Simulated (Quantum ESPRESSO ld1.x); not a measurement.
The astatine ion At4+, configuration [Hg] 6p1 (the NIST ground configuration).

Calculated with ld1.x of Quantum ESPRESSO 7.5: Dirac Kohn-Sham, LDA (Slater exchange, VWN5 correlation), spin-unpolarised, spherical densities, point nucleus; open shells fill j = l - 1/2 first.

Energy parts (hartree):
total: -22912.20
kinetic: 27055.95
electron-nucleus: -58196.84
Hartree: 8630.95
exchange-correlation: -402.26

Orbitals (lengths in bohr, moments of r in powers of bohr; r(90%) holds 90 % of the orbital's charge):
orbital  occ.  eigenvalue (hartree)  r(90%)  small-component weight
1s1/2       2              -3517.92  0.0281                1.06e-01
2s1/2       2              -638.469   0.100                2.46e-02
2p1/2       2              -614.124  0.0872                2.47e-02
2p3/2       4              -518.646  0.0995                2.15e-02
3s1/2       2              -156.908   0.244                8.34e-03
3p1/2       2              -145.878   0.235                8.29e-03
3p3/2       4              -124.358   0.259                7.35e-03
3d3/2       4              -106.382   0.233                7.24e-03
3d5/2       6              -101.854   0.240                7.00e-03
4s1/2       2              -38.1014   0.521                2.92e-03
4p1/2       2              -33.2672   0.528                2.83e-03
4p3/2       4              -27.8828   0.577                2.46e-03
4d3/2       4              -20.0428   0.595                2.26e-03
4d5/2       6              -19.0388   0.611                2.17e-03
4f5/2       6              -8.81023   0.653                1.81e-03
4f7/2       8              -8.57130   0.662                1.78e-03
5s1/2       2              -8.37206    1.12                8.43e-04
5p1/2       2              -6.63848    1.19                7.54e-04
5p3/2       4              -5.52943    1.32                6.35e-04
5d3/2       4              -3.06002    1.61                4.50e-04
5d5/2       6              -2.91242    1.67                4.25e-04
6s1/2       2              -2.12806    2.57                1.81e-04
6p1/2       1              -1.67653    2.90                1.44e-04
6p3/2       0              -1.50318    3.16                1.24e-04

The highest occupied level is 6p1/2 at -45.621 eV. The density falls to 0.001 e/bohr^3 at r = 3.40 bohr. Summed over all electrons, <r^2> = 39.51 bohr^2, which gives a Langevin (diamagnetic) susceptibility term of -31.3 x 10^-6 cm^3/mol.

Timing: the calculation behind this needed 1.6 s (wall time) on one thread (processor not recorded).
